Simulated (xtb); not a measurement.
C6H4Cl, charge +1, singlet, at a GFN2-xTB geometry (a state made from the parent by changing its charge); GFN1-xTB (xtb).

The xtb input:
```
$ xtb mol.xyz --gfn 1 --chrg 1 --acc 30 --json

# file mol.xyz
11

Cl    -1.22167128     1.77223728     0.10830500
C     -0.25178011     0.36524890     0.02232110
C     -0.85837740    -0.89049302    -0.03048116
C     -0.08756851    -2.07023416    -0.10188757
C      1.18677349    -1.72161223    -0.10521120
C      1.96700850    -0.65620599    -0.06473070
C      1.13864225     0.48392226     0.00563480
H     -1.93418847    -1.00303603    -0.01860456
H     -0.53489595    -3.04929720    -0.14347240
H      3.04194601    -0.58759570    -0.07878547
H      1.62736082     1.44814055     0.04580580
```

Output, abridged:

```
   ID    Z sym.   atoms
    1   17 Cl     1
    2    6 C      2-7
    3    1 H      8-11

           -------------------------------------------------
          |                Calculation Setup                |
           -------------------------------------------------

           -------------------------------------------------
          |                 G F N 1 - x T B                 |
           -------------------------------------------------

          ...................................................
          :                      SETUP                      :
          :.................................................:
          :  # basis functions                  42          :
          :  # atomic orbitals                  41          :
          :  # shells                           23          :
          :  # electrons                        34          :
          :  # halogen bonds                     0          :
          :  max. iterations                   250          :
          :  Hamiltonian                  GFN1-xTB          :
          :  restarted?                      false          :
          :  GBSA solvation                  false          :
          :  PC potential                    false          :
          :  electronic temp.          300.0000000     K    :
          :  accuracy                   30.0000000          :
          :  -> integral cutoff          0.2000000E+02      :
          :  -> integral neglect         0.3000000E-06      :
          :  -> SCF convergence          0.3000000E-04 Eh   :
          :  -> wf. convergence          0.6000000E-03 e    :
          :  Broyden damping             0.4000000          :
          :  net charge                          1          :
          :  unpaired electrons                  0          :
          ...................................................

 iter      E             dE          RMSdq      gap      omega  full diag
   1    -18.7355194 -0.187355E+02  0.930E+00    1.90       0.0  T
   2    -18.7752794 -0.397600E-01  0.553E+00    0.39       1.0  T
   3    -18.7407267  0.345527E-01  0.220E+00    1.84       1.0  T
   4    -18.7870012 -0.462745E-01  0.201E-01    0.89       1.0  T
   5    -18.7871952 -0.193966E-03  0.663E-02    0.92       1.0  T
   6    -18.7872384 -0.432034E-04  0.131E-02    0.89       2.3  T
   7    -18.7872395 -0.117019E-05  0.519E-03    0.89       5.8  T
   8    -18.7872398 -0.208787E-06  0.206E-03    0.89      14.6  T

[...]
         :: total energy             -18.493945035550 Eh    ::
[...]

  Mulliken/CM5 charges         n(s)   n(p)   n(d)
     1Cl    0.08221  0.08029   1.941  4.992 -0.015
     2C     0.10497  0.09784   1.089  2.806  0.000
     3C     0.01307 -0.03908   1.080  2.907  0.000
     4C     0.02626 -0.02683   1.065  2.908  0.000
     5C     0.21497  0.20793   1.197  2.588  0.000
     6C     0.02626 -0.02683   1.065  2.908  0.000
     7C     0.01307 -0.03908   1.080  2.907  0.000
     8H     0.11569  0.17290   0.884  0.000  0.000
     9H     0.14390  0.19998   0.856  0.000  0.000
    10H     0.14390  0.19998   0.856  0.000  0.000
    11H     0.11569  0.17290   0.884  0.000  0.000

Wiberg/Mayer (AO) data.
largest (>0.10) Wiberg bond orders for each atom

 ---------------------------------------------------------------------------
     #   Z sym  total        # sym  WBO       # sym  WBO       # sym  WBO
 ---------------------------------------------------------------------------
     1  17 Cl   1.264 --     2 C    1.070
     2   6 C    3.970 --     3 C    1.404     7 C    1.404     1 Cl   1.070
     3   6 C    3.964 --     2 C    1.404     4 C    1.280     8 H    0.939
                             6 C    0.130     5 C    0.122
     4   6 C    3.974 --     5 C    1.595     3 C    1.280     9 H    0.925
                             7 C    0.130
     5   6 C    3.655 --     6 C    1.595     4 C    1.595     7 C    0.122
                             3 C    0.122
     6   6 C    3.974 --     5 C    1.595     7 C    1.280    10 H    0.925
                             3 C    0.130
     7   6 C    3.964 --     2 C    1.404     6 C    1.280    11 H    0.939
                             4 C    0.130     5 C    0.122
     8   1 H    0.992 --     3 C    0.939
     9   1 H    0.978 --     4 C    0.925
    10   1 H    0.978 --     6 C    0.925
    11   1 H    0.992 --     7 C    0.939
 ---------------------------------------------------------------------------

Topologies differ in total number of bonds
Writing topology from bond orders to xtbtopo.mol

 dipole moment from electron density (au)
     X       Y       Z
   1.1578  -1.6796  -0.1026  total (Debye):    5.192

           -------------------------------------------------
          | TOTAL ENERGY              -18.493945035550 Eh   |
          | GRADIENT NORM               0.012326245767 Eh/α |
          | HOMO-LUMO GAP               0.886061719171 eV   |
           -------------------------------------------------

normal termination of xtb
```
